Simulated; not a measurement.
All-electron atom: Rf+ in [Rn] 5f13 6d2 7s2 (not the ground configuration). Calculated with a radial shooting solver on a logarithmic mesh with Libxc functionals: scalar-relativistic Kohn-Sham, PBEsol, spin-polarised, spherical densities, finite nucleus; open shells are filled with parallel spins first (spin-orbit coupling, left out, can overturn this in heavy ions); Fermi nuclear charge, rms radius 5.95 fm (estimated from 0.836 A^(1/3) + 0.57 fm).

Unscreened Slater integrals over Kohn-Sham orbitals (hartree). They are taken over the spin-up orbitals.

| integral | value |
|---|---|
| F0(6d,6d) | 0.39828 |
| F2(6d,6d) | 0.20818 |
| F4(6d,6d) | 0.13727 |
| F0(6d,7s) | 0.34148 |
| G2(6d,7s) | 0.13388 |
| F0(6d,5f) | 0.50470 |
| F2(6d,5f) | 0.14360 |
| F4(6d,5f) | 0.071137 |
| G1(6d,5f) | 0.062096 |
| G3(6d,5f) | 0.049974 |
| G5(6d,5f) | 0.038629 |
| F0(6d,6p) | 0.47277 |
| F2(6d,6p) | 0.21809 |
| G1(6d,6p) | 0.23491 |
| G3(6d,6p) | 0.14657 |
| F0(7s,7s) | 0.31051 |
| F0(7s,5f) | 0.39436 |
| G3(7s,5f) | 0.018924 |
| F0(7s,6p) | 0.37740 |
| G1(7s,6p) | 0.042487 |
| F0(5f,5f) | 0.98810 |
| F2(5f,5f) | 0.49485 |
| F4(5f,5f) | 0.32557 |
| F6(5f,5f) | 0.24011 |
| F0(5f,6p) | 0.73090 |
| F2(5f,6p) | 0.30520 |
| G2(5f,6p) | 0.17509 |
| G4(5f,6p) | 0.13298 |
| F0(6p,6p) | 0.63029 |
| F2(6p,6p) | 0.34458 |

Derived for the open shells (J is the average intra-shell exchange parameter used in DFT+U). 5f: F4/F2 = 0.658, F6/F2 = 0.485, J = (286 F2 + 195 F4 + 250 F6)/6435 = 0.04119 hartree. 6d: Racah B = F2/49 - 5 F4/441 = 0.002692 hartree, C = 35 F4/441 = 0.01089 hartree, C/B = 4.05, F4/F2 = 0.659, J = (F2 + F4)/14 = 0.02468 hartree.

Cost: the calculation behind this took 0.41 s on one thread (processor not recorded).
